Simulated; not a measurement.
Input:

Input:
```yaml
crystal:
  periodic: [false, false, false]
  atoms:
    - {symbol: B, position_ang: [-0.07026429, -0.21911330, 0.53635667]}
    - {symbol: F, position_ang: [1.19255306, -0.40813764, 0.21969217]}
    - {symbol: C, position_ang: [-1.07843397, 0.47174974, -0.43059683]}
    - {symbol: H, position_ang: [-2.08576011, 0.55678164, -0.02947129]}
    - {symbol: H, position_ang: [-1.11692627, -0.09285278, -1.36986542]}
    - {symbol: H, position_ang: [-0.70836587, 1.47437793, -0.67609519]}
basis:
  gaussian:
    orbitals: def2-TZVP
hamiltonian:
  xc: b3lyp
  dispersion: d3bj
magnetization: {spin_polarized: true, initial_magnetization: 1}
phonons: {temperatures: {t_min: 298.15, t_max: 298.15, t_step: 100}}
```

Question: Predict the final energy.

Answer: -164.66929 Eh (B3LYP-D3(BJ)/def2-TZVP). The basis has 111 functions. This Cs geometry of the doublet CH3BF radical is a first-order saddle point, not a minimum: it has one imaginary mode, at 60i cm⁻¹.
